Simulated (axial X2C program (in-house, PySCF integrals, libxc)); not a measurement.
# Levels of DsH by electron attachment to DsH⁺ (EOM-EA-CCSD)

Computed with an axial X2C code built on PySCF integrals: two-component X2C with atomic mean-field Coulomb and Gaunt terms, Gaussian nuclei, basis Ds dyall-acv3z, H dyall-av3z with contracted cores.

R = 1.784 Å (1.150 times 1.551 Å, the PBE0 minimum at charge 0 for the lowest determinant).

Levels of DsH obtained by attaching an electron to DsH⁺:

```json
{"Ω": "5/2", "binding energy (eV)": "9.375", "above lowest (cm⁻¹)": "0", "attached spinor": "99% Ds dδ", "one-particle weight": "0.92"}
{"Ω": "1/2", "binding energy (eV)": "7.662", "above lowest (cm⁻¹)": "13819", "attached spinor": "41% Ds pσ, 16% Ds dσ, 15% Ds pπ", "one-particle weight": "0.96"}
{"Ω": "1/2", "binding energy (eV)": "5.469", "above lowest (cm⁻¹)": "31507", "attached spinor": "66% Ds pπ, 10% H pπ, 8% Ds pσ", "one-particle weight": "0.86"}
```

This point took 20 s on 1 thread of Intel(R) Xeon(R) Processor @ 2.30GHz (shared host).

Reference electrons by ω block (each with its −ω partner): 1/2: 29, 3/2: 17, 5/2: 7, 7/2: 2. 10 electrons of DsH⁺ correlated (inner shells frozen), 92 natural virtual spinors (a truncated set); levels can be off by some tenths of an eV. Roots sought by Ω: (1/2: 5, 3/2: 4, 5/2: 2, 7/2: 1); the list ends where they run out and leaves out roots under 60 % one-particle weight. The solver can skip a root, and states that need a further excitation, which the method places far too high, are missing though they may lie low or lowest. T1 of the reference 0.024 (Lee–Taylor). The reference was not checked to be the lowest state of its species. Number of frozen shells: Ds 6 s, 5 p, 3 d, 2 f; H none.
